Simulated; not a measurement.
Consider the formal hydrolysis of the Si–C bond: `CS[SiH](C)S` + H₂O → `CS[SiH](O)S` + CH₄.

Program: an electronic-structure code. Geometries: PBE0-D4/def2-TZVP. ΔE: electronic, gas phase. CCSD(T)/CBS is the MP2 limit (def2-TZVPP, def2-QZVPP) plus CCSD(T) − MP2 in def2-TZVPP, frozen cores. This one scheme is used for every species. Functionals use def2-TZVPP. Each species was taken in one conformer, which may not be the lowest.

`CS[SiH](C)S`:

Cartesian coordinates in Å:
```
C 0.609 -1.750 -0.948
S -0.336 -0.414 -1.734
Si -0.724 0.831 -0.056
C 0.814 1.469 0.779
S -1.795 -0.207 1.485
H 0.687 -2.554 -1.678
H 0.089 -2.119 -0.064
H 1.612 -1.417 -0.680
H -1.540 1.931 -0.629
H 1.422 2.028 0.064
H 1.415 0.648 1.175
H 0.553 2.131 1.608
H -2.805 -0.577 0.680
```

H₂O:

Z-matrix (Å, degrees):
```
O
H 1 0.960
H 1 0.960 2 105.1
```

`CS[SiH](O)S`:

Z-matrix (Å, degrees):
```
C
S 1 1.819
H 1 1.090 2 110.9
H 1 1.089 2 111.0 3 122.7
H 1 1.089 2 106.7 3 -118.6
Si 2 2.119 1 99.1 3 -56.4
S 6 2.133 2 106.1 1 168.1
O 6 1.640 2 115.3 1 -72.2
H 6 1.480 2 109.4 1 44.1
H 7 1.344 6 93.8 2 -36.6
H 8 0.960 6 116.7 2 -58.7
```

CH₄:

```xyz
5

C     0.000    0.000    0.000
H    -0.382    0.966   -0.328
H    -0.444   -0.790   -0.605
H    -0.258   -0.156    1.047
H     1.083   -0.020   -0.114
```

```
             level  ΔE (kcal/mol)
            PBE-D4          -22.2
         r2SCAN-D4          -24.8
           ωB97M-V          -24.1
              PBE0          -23.3
    MP2/def2-TZVPP          -23.8
SCS-MP2/def2-TZVPP          -24.7
CCSD(T)/def2-TZVPP          -23.8
    CCSD/CBS(def2)          -23.6
```

What does CCSD(T)/CBS give? (Best estimate.)

Computed: -23.2 kcal/mol. The listed levels differ from it by 1.0, -1.6, -0.9, -0.1, -0.6, -1.5, -0.6, -0.4 kcal/mol.

Largest T1 diagnostic among the species: 0.011.

In def2-TZVPP, CCSD(T) changes the Hartree–Fock value by +4.2 kcal/mol (the triples alone add +0.4 kcal/mol) and MP2 changes it by +4.2 kcal/mol. The D4 term adds +1.5 kcal/mol with B3LYP and +0.9 kcal/mol with PBE0; it sums over pairs of atoms, weighted by their polarisabilities, and B3LYP, whose exchange is more repulsive, gets the larger term.

B3LYP here is the variant with VWN-RPA as its local correlation; programs differ in this.

CCSD(T)/CBS has its own doubt, a few kJ/mol and more with outer-core shells, so smaller differences from it don't rank the levels.

Wall times of runs on species here (3 to 13 atoms): B97M-V/def2-TZVPP single point (3 runs), 0.55 to 13 s each on 2 to 4 threads; PBE0-D4/def2-TZVP vibrational analysis (3 runs), 0.8 s to 4 min each on 2 to 4 threads; CCSD(T)/def2-QZVPP single point (2 runs), 1.4 to 4.8 s each on 2 threads; r2SCAN-D4/def2-TZVPP single point (4 runs), 0.45 to 7 s each on 2 to 4 threads; PBE0-D4/def2-TZVP relaxation (4 runs), 0.8 to 51 s each on 2 to 4 threads; CCSD(T)/def2-TZVPP single point (4 runs), 0.3 s to 4.7 min each on 2 to 4 threads. The processor was Arm Neoverse V1 (where recorded). Some hosts were shared with other jobs. The program was a development build.
